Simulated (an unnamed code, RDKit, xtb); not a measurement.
Molecule: H3S2, charge 1, multiplicity 1. SMILES: S[SH2+]

Atoms: S1, S2, H3, H4, H5. Bonds: S1-S2, S1-H3, S1-H5, S2-H4.

Optimised bond lengths (Å) and angles (degrees) at several levels: MMFF94 with RDKit; UFF with RDKit; GFN1-xTB with xtb; GFN2-xTB with xtb; SVWN5/def2-TZVP with the unnamed code.

| coordinate | MMFF94 | UFF | GFN1-xTB | GFN2-xTB | SVWN5/def2-TZVP |
|---|---|---|---|---|---|
| S1-S2 | 2.062 | 2.091 | 2.064 | 2.081 | 2.042 |
| S1-H3 | 1.354 | 1.370 | 1.328 | 1.362 | 1.374 |
| S2-H4 | 1.342 | 1.407 | 1.328 | 1.339 | 1.364 |
| S2-S1-H3 | 99.3 | 111.3 | 99.0 | 99.7 | 101.6 |
| H3-S1-H5 | 97.6 | 114.9 | 95.1 | 92.6 | 93.3 |
